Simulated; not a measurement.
Cost and result for the atomization energy of C$_{3}$ClGeN$_{3}$, SMILES `N#[C][Ge]([Cl])([C]#N)[C]#N` (8 atoms, 7 bonds).

```xyz
8

N     0.203    2.804   -0.882
C     0.109    1.679   -0.661
Ge   -0.047   -0.183   -0.316
Cl   -0.312   -1.230   -2.120
C    -1.534   -0.475    0.830
N    -2.439   -0.659    1.516
C     1.531   -0.783    0.557
N     2.488   -1.153    1.076
```

Total charge 0; spin multiplicity 1. Correlated methods include outer-core shells of Ge, which these sets cover unevenly. Scalar relativity is left out up to krypton. The structure was optimised at the PBE0-D4/def2-TZVP level. Program: an electronic-structure code. All runs use 4 threads of an Arm Neoverse V2 on a shared host. Times are those of one run each, without the atoms' runs, and a repeat can differ threefold. Electronic energies, without spin–orbit coupling; frozen cores. CCSD(T)/CBS adds CCSD(T) − MP2 in def2-TZVPP to the MP2 limit, and its time is that of the two runs behind it. T1 = 0.013. With those shells the extrapolation isn't a true limit. B3LYP takes the VWN-RPA correlation (the form of Gaussian; ORCA's B3LYP/G). HSE06 is the plane-wave form, built on full-range PBE exchange.

CCSD(T)/CBS is a level of theory with its own doubt, some kJ/mol a heavy atom from the limit and from the frozen cores, so smaller differences don't rank the functionals.

| level | functions | wall time |
| --- | --- | --- |
| LDA (SPW92)/def2-TZVPP | 276 | 1.9 s |
| BLYP-D4/def2-TZVPP | 276 | 3.3 s |
| HSE06-D4/def2-TZVPP | 276 | 6.5 s |
| CAM-B3LYP-D4/def2-TZVPP | 276 | 6.5 s |
| r2SCAN-D4/def2-TZVPP (with forces) | 276 | 8 s |
| B3LYP-D4/def2-TZVPP (with forces) | 276 | 9 s |
| r2SCANh-D4/def2-TZVPP | 276 | 9.5 s |
| B97M-V/def2-TZVPP | 276 | 11 s |
| ωB97X-V/def2-TZVPP | 276 | 12 s |
| CCSD(T)/def2-SVP | 134 | 24 s |
| MP2/def2-QZVPP | 501 | 40 s |
| CCSD(T)/def2-TZVPP | 276 | 9.8 min |
| CCSD(T)/CBS(def2) | – | 10 min |

Q: What atomization energy does each give, and how far from CCSD(T)/CBS? (Estimate.)

A: the program gave:
```
                             level  atomization (kJ/mol)  difference from CCSD(T)/CBS  per bond
            LDA (SPW92)/def2-TZVPP                4469.0                        705.2     100.7
                BLYP-D4/def2-TZVPP                3857.3                         93.5      13.4
               HSE06-D4/def2-TZVPP                3800.0                         36.2       5.2
           CAM-B3LYP-D4/def2-TZVPP                3762.5                         -1.3      -0.2
r2SCAN-D4/def2-TZVPP (with forces)                3750.4                        -13.4      -1.9
 B3LYP-D4/def2-TZVPP (with forces)                3763.3                         -0.5      -0.1
             r2SCANh-D4/def2-TZVPP                3686.0                        -77.8     -11.1
                 B97M-V/def2-TZVPP                3778.8                         15.0       2.1
                ωB97X-V/def2-TZVPP                3791.7                         27.9       4.0
                  CCSD(T)/def2-SVP                3522.9                       -240.9     -34.4
                    MP2/def2-QZVPP                3934.7                        170.9      24.4
                CCSD(T)/def2-TZVPP                3649.1                       -114.7     -16.4
                 CCSD(T)/CBS(def2)                3763.8                          0.0       0.0
```

From PBE to PBE0 (25 % exact exchange), in def2-TZVPP and without D4, the atomization energy moves by −195.3 kJ/mol: exact exchange takes away binding that semilocal exchange gives to molecules. At CCSD(T), def2-SVP lies −241.0 kJ/mol from the extrapolated value and def2-TZVPP −114.7 kJ/mol: correlation converges slowly with the basis, and small sets miss more of it in the bonded molecule than in its fragments. In def2-TZVPP, CCSD(T) changes the Hartree–Fock value by +1346.8 kJ/mol (the triples alone add +133.7 kJ/mol) and MP2 changes it by +1565.7 kJ/mol; breaking electron pairs costs correlation energy, which Hartree–Fock lacks.

For some Ge, Se and Sn compounds the MP2-based and the directly extrapolated limit differ by 10 to 25 kJ/mol.
